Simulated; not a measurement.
Relaxation of Sb2Br2 (start arrangement: two intended bridges, planar ring). Method: PBE0-D3(BJ)/def2-TZVP with def2 ECPs, restricted as run.

Input:
```yaml
crystal:
  periodic: [false, false, false]
  atoms:
    - { symbol: Sb, position_ang: [0.0, 0.0, -1.9425] }
    - { symbol: Sb, position_ang: [0.0, 0.0, 1.9425] }
    - { symbol: Br, position_ang: [2.0127, 0.0, 0.0] }
    - { symbol: Br, position_ang: [-2.0127, 0.0, 0.0] }
basis:
  gaussian: { orbitals: def2-TZVP }
hamiltonian:
  xc: pbe0
  dispersion: d3bj
magnetization:
  spin_polarized: false
relax:
  f_tol: 0.004
  max_steps: 150
  escape_saddle: false
```

Output:

```
[...]
integrals: 0.17 GiB planned
1708 factors; their error is unknown
mean field: 1.69 GiB planned
mean field evaluation 1: about -153150.7414 eV, gradient 1.1e1 eV
mean field evaluation 2: about -153150.8496 eV, gradient 5.6e0 eV
mean field evaluation 4: about -153150.9467 eV, gradient 4.1e-1 eV
mean field evaluation 8: about -153152.1708 eV, gradient 1.1e-1 eV
mean field evaluation 16: about -153151.2713 eV, gradient 6.8e0 eV
mean field -153152.17081783 eV, -5628.2384672854 hartree, gradient 5.5e-5 eV, S^2 0.000000; 1 other end points of the search recorded, 0 dependent functions left out
the calculation of the forces begins
reference -153152.17084577 eV, -5628.2384683122 hartree; 58, 58 occupied and 138, 138 virtual orbitals, 1708 factors
relax step   1: F+E_penalty+E_count = -153152.39966449 eV  Δ(F+E_penalty+E_count) = +0.000e0 eV  max|allowed force component| = 8.957e-1 eV/Å  Δτ_max = 0.0000 Å  (43 SCF iters, accepted)
these checks for a lower state are left out or cut short: starts, cluster_reference, orbital_swaps, neighbouring_geometries, increment
integrals: 0.17 GiB planned
1708 factors; their error is unknown
mean field: 1.69 GiB planned
mean field -153152.26354925 eV, -5628.2418751021 hartree, gradient 1.0e-5 eV, S^2 0.000000; 0 other end points of the search recorded, 0 dependent functions left out
the calculation of the forces begins
reference -153152.26357616 eV, -5628.2418760910 hartree; 58, 58 occupied and 138, 138 virtual orbitals, 1708 factors
relax step   2: F+E_penalty+E_count = -153152.49966323 eV  Δ(F+E_penalty+E_count) = -1.000e-1 eV  max|allowed force component| = 6.342e-1 eV/Å  Δτ_max = 0.1398 Å  (42 SCF iters, accepted)
these checks for a lower state are left out or cut short: starts, cluster_reference, orbital_swaps, neighbouring_geometries, increment
integrals: 0.17 GiB planned
1708 factors; their error is unknown
mean field: 1.69 GiB planned
mean field evaluation 32: about -153152.3104 eV, gradient 8.3e-1 eV
mean field -153152.31104526 eV, -5628.2436205485 hartree, gradient 1.3e-5 eV, S^2 0.000000; 0 other end points of the search recorded, 0 dependent functions left out
the calculation of the forces begins
reference -153152.31107258 eV, -5628.2436215525 hartree; 58, 58 occupied and 138, 138 virtual orbitals, 1708 factors
relax step   3: F+E_penalty+E_count = -153152.54450378 eV  Δ(F+E_penalty+E_count) = -4.484e-2 eV  max|allowed force component| = 1.578e-1 eV/Å  Δτ_max = 0.0669 Å  (38 SCF iters, accepted)
these checks for a lower state are left out or cut short: starts, cluster_reference, orbital_swaps, neighbouring_geometries, increment
integrals: 0.17 GiB planned
1708 factors; their error is unknown
mean field: 1.69 GiB planned
mean field -153152.31353710 eV, -5628.2437121217 hartree, gradient 1.1e-5 eV, S^2 0.000000; 0 other end points of the search recorded, 0 dependent functions left out
the calculation of the forces begins
reference -153152.31356436 eV, -5628.2437131235 hartree; 58, 58 occupied and 138, 138 virtual orbitals, 1708 factors
relax step   4: F+E_penalty+E_count = -153152.54733454 eV  Δ(F+E_penalty+E_count) = -2.831e-3 eV  max|allowed force component| = 3.960e-2 eV/Å  Δτ_max = 0.0310 Å  (37 SCF iters, accepted)
these checks for a lower state are left out or cut short: starts, cluster_reference, orbital_swaps, neighbouring_geometries, increment
integrals: 0.17 GiB planned
1708 factors; their error is unknown
mean field: 1.68 GiB planned
mean field -153152.31381313 eV, -5628.2437222658 hartree, gradient 1.0e-5 eV, S^2 0.000000; 0 other end points of the search recorded, 0 dependent functions left out
the calculation of the forces begins
reference -153152.31384038 eV, -5628.2437232671 hartree; 58, 58 occupied and 138, 138 virtual orbitals, 1708 factors
relax step   5: F+E_penalty+E_count = -153152.54774777 eV  Δ(F+E_penalty+E_count) = -4.132e-4 eV  max|allowed force component| = 3.097e-3 eV/Å  Δτ_max = 0.0103 Å  (39 SCF iters, accepted)
integrals: 0.17 GiB planned
1708 factors; their error is unknown
mean field: 1.68 GiB planned
mean field evaluation 64: about -153151.0968 eV, gradient 5.5e-1 eV
mean field -153152.31381313 eV, -5628.2437222658 hartree, gradient 1.0e-5 eV, S^2 0.000000; 2 other end points of the search recorded, 0 dependent functions left out
the calculation of the forces begins
reference -153152.31384038 eV, -5628.2437232671 hartree; 58, 58 occupied and 138, 138 virtual orbitals, 1708 factors
Total energy: -153152.54777501 eV, -5628.2523202063 hartree
Atom 0 at    -0.000000    -0.000000    -1.886897 Å, force     0.000000     0.000000     0.001456 eV/Å
Atom 1 at     0.000000    -0.000000     1.886897 Å, force    -0.000000     0.000000    -0.001456 eV/Å
Atom 2 at     1.910908     0.000000     0.000000 Å, force    -0.003097    -0.000000    -0.000000 eV/Å
Atom 3 at    -1.910908     0.000000    -0.000000 Å, force     0.003097    -0.000000     0.000000 eV/Å
Dipole moment:     0.000000    -0.000000     0.000000 e Å
```

Vibrations at the relaxed geometry, end of the output:

```
1708 factors; their error is unknown
mean field: 1.69 GiB planned
mean field -153152.31378192 eV, -5628.2437211187 hartree, gradient 2.1e-6 eV, S^2 0.000000; 0 other end points of the search recorded, 0 dependent functions left out
the calculation of the forces begins
reference -153152.31380916 eV, -5628.2437221198 hartree; 58, 58 occupied and 138, 138 virtual orbitals, 1708 factors
WARN: phonons: modes at or below zero, which the zero-point energy, F, S and C_V leave out: 1, the lowest at -49.26 cm⁻¹ …
Total energy: -153152.54777501 eV, -5628.2523202063 hartree
Atom 0 at     0.000000     0.000000    -1.886897 Å, force     0.000000     0.000000     0.001456 eV/Å
Atom 1 at     0.000000     0.000000     1.886897 Å, force    -0.000000     0.000000    -0.001456 eV/Å
Atom 2 at     1.910908     0.000000     0.000000 Å, force    -0.003098    -0.000000    -0.000000 eV/Å
Atom 3 at    -1.910908     0.000000     0.000000 Å, force     0.003098    -0.000000     0.000000 eV/Å
Dipole moment:     0.000000    -0.000000     0.000000 e Å
Vibrations: -49.26 75.15 154.32 189.78 195.90 196.46 cm⁻¹, zero-point energy 0.050314 eV
```

Outcome: the network of the start is kept, and the end is planar, 4 bonds (2 Br with 2 neighbours, 2 Sb with 2 neighbours); first-order saddle, 49i cm⁻¹. Spin–orbit coupling is left out, which matters for heavy atoms. The symmetry of the start probably held the run here. Bonds are judged by distance (1.2 times the sum of covalent radii, 1.32 for bridging hydrogen, 1.5 where pieces are held stiffly; atoms across a flat four-ring of two O, N, S or halogen bridges, and doubly bridged s-block atoms, are not joined).
